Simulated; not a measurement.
Results of a calculation; reference values are marked as such.
Species: the praseodymium ion Pr2+. Configuration: [Xe] 4f3 (the NIST ground configuration). Level of theory: Dirac Kohn-Sham, XLYP, spin-unpolarised, spherical densities, point nucleus; open shells fill j = l - 1/2 first (a radial shooting solver on a logarithmic mesh with Libxc functionals).

Spin-orbit splittings of the eigenvalues, e(l+1/2) - e(l-1/2), with zeta = 2 splitting/(2l+1) and mean radii in bohr:

shell  occ.  splitting (eV)  zeta (eV)  <r> j=l-1/2  <r> j=l+1/2
2p        6           482.5      321.7      0.08604      0.09235
3p        6           95.58      63.72       0.2617       0.2740
3d       10           20.60      8.241       0.2452       0.2491
4p        6           20.58      13.72       0.6404       0.6684
4d       10           3.608      1.443       0.7220       0.7321
4f        3          0.3453    0.09866        1.146        1.164
5p        6           2.824      1.883        1.697        1.784

Time and hardware: the calculation behind this took 0.15 s (wall time) on one thread (processor not recorded).
